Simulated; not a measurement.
Program: an electronic-structure code.

Input file:

```yaml
crystal:
  periodic: [false, false, false]
  atoms:
    - { symbol: Ti, position_ang: [0.141943, 0.035691, -0.031956] }
    - { symbol: O, position_ang: [0.100247, -0.129509, 1.680204] }
    - { symbol: H, position_ang: [0.190805, -0.570441, 2.505677] }
    - { symbol: F, position_ang: [1.794766, -0.03014, -0.529581] }
    - { symbol: F, position_ang: [-0.59929, 1.496977, -0.608137] }
    - { symbol: F, position_ang: [-0.594861, -1.436305, -0.724463] }
basis:
  gaussian: { orbitals: def2-SVP }
hamiltonian:
  xc: hf
md:
  timestep: 0.5
  n_steps: 25
  ensemble: nve
  temperature: 700.0
  initial_velocities: maxwell_boltzmann
  seed: 595413
  friction: 0.01
```

Command:

```bash
$ dft run input.yaml --threads 1 --pin off --max-ram 2048MiB --backend cpu --events-out ev --progress --plain --runs-dir out
```

Q: What happens when this is run?

A: The input was rejected before any iteration.

```
Error: invalid value for `md.friction`: only applies to ensemble: nvt_langevin or npt_langevin — drop it or switch ensemble
```

The run behind this (6 atoms in its input) lasted 0.02 s of wall time on one thread of Arm Neoverse V2. The host was shared, and the program was a development build.
